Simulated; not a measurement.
CH5AlOSe (`[AlH2][O]C[SeH]`) at its PBE0-D4/def2-TZVP geometry, where that method's forces vanish. Charge 0, multiplicity 1.

```xyz
9

Al   -0.0228   -0.4164    1.3889
O     0.3323    1.0562    0.4688
C     0.4785    0.7456   -0.8359
Se   -0.3505   -1.1026   -1.1650
H     1.2343   -1.2612    1.8620
H    -1.4168   -0.4457    2.1391
H    -0.0406    1.4215   -1.5210
H     1.5136    0.5922   -1.1652
H    -1.7280   -0.5896   -1.1718
```

**Question.** What forces (eV/Å) does ωB97M-V/def2-TZVPP give on these atoms? (An estimate is asked.)

**Answer.** Computed: 
```
Al1 -0.010 -0.053  0.246
O2  -0.051  0.043  0.301
C3   0.072 -0.104 -0.501
Se4 -0.091  0.106 -0.028
H5  -0.131  0.076 -0.058
H6   0.145 -0.010 -0.085
H7   0.069 -0.063  0.080
H8  -0.106  0.045  0.042
H9   0.105 -0.040  0.002
```

Wall times of runs on this molecule (9 atoms): PBE0-D4/def2-TZVPP single point, 2.7 s; PBE0-D4/def2-TZVP vibrational analysis, 2 min. They ran on 4 threads of Intel Xeon Platinum 8259CL. The hosts were shared, so the times are rough. The program was a development build.
